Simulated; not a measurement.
Results of a calculation; reference values are marked as such.
Ionisation ladder of actinium, from Ac44+ to Ac65+. Each ion is in the ground configuration listed by NIST, and IE = E(next ion) - E(this ion). Code: a radial shooting solver on a logarithmic mesh with Libxc functionals. Model: scalar-relativistic Kohn-Sham, BLYP, spin-polarised, spherical densities, finite nucleus; open shells are filled with parallel spins first (spin-orbit coupling, left out, can overturn this in heavy ions); Fermi nuclear charge, rms radius 5.6697 fm.

species      configuration  E (hartree)  IE, Delta-SCF (eV)  <r> HOMO (bohr)  IE, NIST (eV)       kind  error (eV)
Ac44+             [Kr] 4d9  -24456.3055              2384.7            0.333           2362     theory       +22.7
Ac45+             [Kr] 4d8  -24368.6711              2451.9            0.331           2430     theory       +21.9
Ac46+             [Kr] 4d7  -24278.5672              2519.4            0.329           2503     theory       +16.4
Ac47+             [Kr] 4d6  -24185.9815              2587.2            0.327           2572     theory       +15.2
Ac48+             [Kr] 4d5  -24090.9037              2673.2            0.325           2639     theory       +34.2
Ac49+             [Kr] 4d4  -23992.6641              2743.3            0.323           2762     theory       -18.7
Ac50+             [Kr] 4d3  -23891.8486              2813.8            0.321           2833     theory       -19.2
Ac51+             [Kr] 4d2  -23788.4440              2884.5            0.319           2908     theory       -23.5
Ac52+             [Kr] 4d1  -23682.4397              2955.5            0.317           2980     theory       -24.5
Ac53+                 [Kr]  -23573.8284              3337.1            0.319           3264     theory       +73.1
Ac54+    [Ar] 3d10 4s2 4p5  -23451.1930              3406.6            0.318           3334     theory       +72.6
Ac55+    [Ar] 3d10 4s2 4p4  -23326.0021              3475.5            0.316           3409     theory       +66.5
Ac56+    [Ar] 3d10 4s2 4p3  -23198.2796              3564.3            0.315           3479     theory       +85.3
Ac57+    [Ar] 3d10 4s2 4p2  -23067.2930              3635.5            0.313           3811     theory      -175.5
Ac58+    [Ar] 3d10 4s2 4p1  -22933.6890              3705.8            0.312           3893     theory      -187.2
Ac59+        [Ar] 3d10 4s2  -22797.5035              4114.2            0.300           4093     theory       +21.2
Ac60+        [Ar] 3d10 4s1  -22646.3102              4195.5            0.299           4175  semi-emp.       +20.5
Ac61+            [Ar] 3d10  -22492.1282              6836.4            0.139           6767     theory       +69.4
Ac62+             [Ar] 3d9  -22240.8950              6998.4            0.138           6923     theory       +75.4
Ac63+             [Ar] 3d8  -21983.7072              7161.4            0.138           7088     theory       +73.4
Ac64+             [Ar] 3d7  -21720.5316              7325.1            0.137           7265     theory       +60.1
Ac65+             [Ar] 3d6  -21451.3410              7489.2            0.136           7430     theory       +59.2

Reference values: NIST Atomic Spectra Database (exp. = measured, semi-emp. = semi-empirical, theory = theoretical value adopted there). The ionisation energy per charge of the ion left behind rises most, in proportion, at Ac61+ ([Ar] 3d10), from 68.779 to 110.26 eV. Open shells are spherical and high-spin; term and fine-structure splittings are not resolved. Spin-orbit splitting is averaged out at the scalar-relativistic level.

Timing: 23 timed runs behind this took 0.12 to 0.19 s of wall time each (median 0.17 s), on one thread (processor not recorded).
